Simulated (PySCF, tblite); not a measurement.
Isomers of C4H11F3OSi2. Level: GFN2-xTB in tblite, geometry and Hessian alike; calculated harmonic values, unscaled, isolated species. Errors from tens to a few hundred cm⁻¹ against measured bands are possible. Modes of hydrogen on silicon can be 10 to 20 % off. One conformer each.

Electronic energies: PBE0/pcSseg-1 single points on the GFN2-xTB geometries (PySCF, gas phase).

| SMILES | electronic energy, lowest = 0 (kJ/mol) |
| --- | --- |
| CO[Si@@H]([C@@H](C)[SiH3])C(F)(F)F | 2.9 |
| FC(F)(F)CC[SiH2]OC[SiH3] | 9.7 |
| COC[SiH2][SiH2]CC(F)(F)F | 107.4 |
| CC(C)(O[SiH2][SiH3])C(F)(F)F | 0.0 |
| COCC([SiH3])([SiH3])C(F)(F)F | 145.9 |

Problem. How do GFN2-xTB zero-point energies change the relative energies?

Solution. 
| SMILES | ZPE (kJ/mol) | of it from modes above 1550 cm⁻¹ | electronic (kJ/mol) | with ZPE, lowest = 0 (kJ/mol) | lowest mode (cm⁻¹) | rings |
| --- | --- | --- | --- | --- | --- | --- |
| CC(C)(O[SiH2][SiH3])C(F)(F)F | 368.5 | 175.5 | 0.0 | 0.0 | 32 | 0 |
| CO[Si@@H]([C@@H](C)[SiH3])C(F)(F)F | 372.4 | 179.4 | 2.9 | 6.8 | 13 | 0 |
| FC(F)(F)CC[SiH2]OC[SiH3] | 369.6 | 174.3 | 9.7 | 10.8 | 16 | 0 |
| COC[SiH2][SiH2]CC(F)(F)F | 371.4 | 176.4 | 107.4 | 110.2 | 15 | 0 |
| COCC([SiH3])([SiH3])C(F)(F)F | 362.9 | 169.8 | 145.9 | 140.2 | 51 | 0 |

The zero-point energies span 9.5 kJ/mol, from `COCC([SiH3])([SiH3])C(F)(F)F` to `CO[Si@@H]([C@@H](C)[SiH3])C(F)(F)F`. The order is unchanged.

Problem. And how do the electronic energies of GFN2-xTB itself compare?

Solution. `CC(C)(O[SiH2][SiH3])C(F)(F)F` 0.0; `CO[Si@@H]([C@@H](C)[SiH3])C(F)(F)F` 78.1; `FC(F)(F)CC[SiH2]OC[SiH3]` 24.2; `COC[SiH2][SiH2]CC(F)(F)F` 207.4; `COCC([SiH3])([SiH3])C(F)(F)F` 142.7 kJ/mol, lowest = 0. Against the energies above, taken from the same isomer `CC(C)(O[SiH2][SiH3])C(F)(F)F`, the largest difference is 100.0 kJ/mol.

Wall-clock times with 21 atoms in the input: PBE0/pcSseg-1 NMR shielding in PySCF (5 runs), 58 s to 2.5 min each. They ran on one thread of various AMD EPYC and Arm Neoverse processors. The hosts were shared with other jobs.
